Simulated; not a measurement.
C$_{4}$H$_{12}$AgOP, SMILES `C[O][Ag-][P+](C)(C)C`, relaxed with RKS PBE0-D4/def2-TZVP from a GFN2-xTB geometry. The force threshold is 0.005 eV/Å; the program also tests the step.

The species carries charge 0 and has multiplicity 1. Ag takes the def2 core potential.

Start:

```xyz
19

C     2.095   -3.712   -1.835
O     1.200   -2.669   -1.692
Ag    0.600   -1.119   -0.582
P    -0.450    0.797    0.397
C     0.359    2.422    0.137
C    -2.157    1.169   -0.153
C    -0.664    0.813    2.217
H     3.138   -3.364   -1.900
H     2.035   -4.432   -1.004
H     1.868   -4.258   -2.765
H     0.425    2.622   -0.931
H    -0.209    3.214    0.625
H     1.367    2.389    0.547
H    -2.527    2.071    0.333
H    -2.165    1.306   -1.234
H    -2.804    0.328    0.094
H     0.312    0.748    2.694
H    -1.255   -0.052    2.517
H    -1.167    1.726    2.534
```

```tsv
step	energy (eV)	largest force (eV/Å)	largest move (Å)
1	-19672.1549	0.591	0.000
2	-19672.2621	0.349	0.188
3	-19672.3002	0.490	0.142
4	-19672.3215	0.458	0.105
5	-19672.3344	0.318	0.108
6	-19672.3388	0.155	0.056
7	-19672.3407	0.046	0.060
8 (rejected)	-19672.3406	0.027	0.027
9	-19672.3409	0.005	0.013
10	-19672.3409	0.003	0.011
```

End:

```xyz
19

C     2.007   -3.430   -1.596
O     0.944   -2.618   -1.946
Ag    0.319   -1.062   -0.871
P    -0.496    0.751    0.273
C     0.425    2.303    0.047
C    -2.205    1.227   -0.134
C    -0.542    0.563    2.082
H     2.972   -2.895   -1.524
H     1.869   -3.954   -0.632
H     2.146   -4.216   -2.357
H     0.430    2.572   -1.010
H    -0.020    3.117    0.625
H     1.460    2.160    0.363
H    -2.524    2.093    0.452
H    -2.272    1.465   -1.196
H    -2.873    0.389    0.068
H     0.466    0.370    2.452
H    -1.167   -0.293    2.342
H    -0.939    1.460    2.563
```

Hardware: 4 threads of an AMD EPYC 7R13 on a shared host and a share of an NVIDIA H100 80 GB. Wall time 29 s, peak host memory 0.97 GiB.
